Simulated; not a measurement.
All-electron atom: Cf91+ in [He] 2s2 2p3 (the NIST ground configuration). All-electron calculation, Dirac Kohn-Sham, LB94 model potential, spin-unpolarised, spherical densities, finite nucleus; open shells fill j = l - 1/2 first; Fermi nuclear charge, rms radius 5.84 fm (estimated from 0.836 A^(1/3) + 0.57 fm). Program: a radial shooting solver on a logarithmic mesh with Libxc functionals.

Normalised radial functions P(r) = r R(r) (large component), r in bohr:

```
   r/bohr * 2p3/2 (the largest magnitude, 4.28, reaches the edge; | marks zero)
0.0006317 *
0.0008699 *
 0.001188 *
 0.001637 |*
 0.002236 | *
 0.003079 |  *
 0.004207 |    *
 0.005793 |       *
 0.007978 |           *
   0.0109 |                  *
  0.01501 |                            *
   0.0205 |                                       *
  0.02824 |                                                 *
  0.03858 |                                                      *
  0.05312 |                                                 *
  0.07258 |                                   *
  0.09995 |                 *
   0.1365 |     *
    0.188 |*
   0.2569 *
   0.3538 *
```

2p3/2: eigenvalue -30428 eV, 0 radial nodes, <r> = 0.0503 bohr, 90 % of the charge inside 0.0815 bohr.

Time and hardware: the calculation behind this took 0.06 s of wall time on one thread (processor not recorded).
